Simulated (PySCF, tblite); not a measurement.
Compound: C5H11GaSi.
SMILES with atom numbers: `[SiH3:1][CH2:2][C:3]([GaH2:4])=[C:5]1[CH2:6][CH2:7]1` (hydrogens: H8, H9, H10 on Si1; H11, H12 on C2; H13, H14 on Ga4; H15, H16 on C6; H17, H18 on C7)

Cartesian coordinates in Å at the GFN2-xTB level; atoms count from 1:
```
atom  x, y, z in Å
Si1   -1.6466    1.9754   -0.0211
C2    -0.8284    0.6552   -1.1248
C3    -0.2367   -0.4202   -0.2516
Ga4   -1.5946   -1.6436    0.5818
C5     1.0512   -0.5173    0.0033
C6     2.4243   -0.0322   -0.1860
C7     2.1307   -1.2305    0.6992
H8    -2.5631    1.2942    0.9168
H9    -0.6031    2.6747    0.7352
H10   -2.3813    2.9181   -0.8672
H11   -1.6066    0.2087   -1.7559
H12   -0.0724    1.0905   -1.7809
H13   -3.1068   -1.5964    0.0927
H14   -1.2580   -2.7384    1.6811
H15    2.7204    0.8952    0.2854
H16    2.9094   -0.2068   -1.1372
H17    2.4244   -2.2106    0.3475
H18    2.2286   -1.1098    1.7699
```

Jobs on this species (18 atoms, 86 electrons) with PySCF (density fitting) and tblite. Hardware of each: one thread, Arm Neoverse V1 (aarch64), shared host. Times come from a shared host and carry two figures at best.

```tsv
level and settings	work	basis functions	SCF cycles	wall time
GFN2-xTB	L-BFGS relaxation	–	–	–
CAM-B3LYP/def2-SVPD	8 singlets by full TDDFT, 3 Tamm–Dancoff triplets, polarisability, density and orbital grids written	250	?	?
PBE0/pcSseg-1	shieldings, ring-centre shieldings, charges and field gradients, density and orbital grids written	205	11	54 s
GFN2-xTB	Hessian by finite differences	–	–	–
```

**Question.** Fill in the missing figures.

**Answer.** 
- CAM-B3LYP/def2-SVPD; 8 singlets by full TDDFT, 3 Tamm–Dancoff triplets, polarisability, density and orbital grids written: 1.7 min, 11 SCF cycles
